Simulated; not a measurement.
Someone proposes this structure and relaxes it. Ti(OH)4 (intended: bonds 4 H–O, 4 O–Ti), all coordinates scaled by 0.88.

```xyz
9

Ti     0.0176    -0.0799    -0.0374
O      1.1990    -0.3296    -0.9547
H      2.0177    -0.1574    -1.0630
O      0.4435     0.0444     1.4163
H      0.4983     0.7321     1.9067
O     -0.6403     1.2522    -0.4128
H     -1.1140     1.3675    -1.1054
O     -1.0344    -1.1832    -0.1823
H     -1.3874    -1.6460     0.4327
```
Charge 0, spin multiplicity 3.

Method: PBE0/def2-TZVP, unrestricted.

After 25 energy evaluations the energy has fallen by 1336.0 kJ/mol and the intended bonds are there. Against the start: No longer counted as bonds: Ti1–H3 (2.25 → 2.60 Å), Ti1–H5 (2.16 → 2.73 Å), Ti1–H7 (2.13 → 2.59 Å), Ti1–H9 (2.16 → 2.70 Å). The end point (C1): minimum.

Final geometry:
```xyz
9

Ti    -0.1269    -0.2096     0.2957
O      1.1386    -0.1409    -1.2767
H      1.8298     0.5306    -1.2501
O      0.6838     0.1237     1.8671
H      1.0939     0.5171     2.6311
O     -0.3184     1.3784    -0.9335
H     -0.6817     1.1985    -1.8086
O     -1.5004    -1.3658     0.0943
H     -2.1188    -2.0317     0.3809
```

At the end point <S²> = 2.01. The multiplicity was held at 3; other spin states were not compared, and one may lie lower. Bonds are judged by distance (1.2 times the sum of covalent radii, 1.32 for bridging hydrogen, 1.5 where pieces are held stiffly; atoms across a flat four-ring of two O, N, S or halogen bridges, and doubly bridged s-block atoms, are not joined).
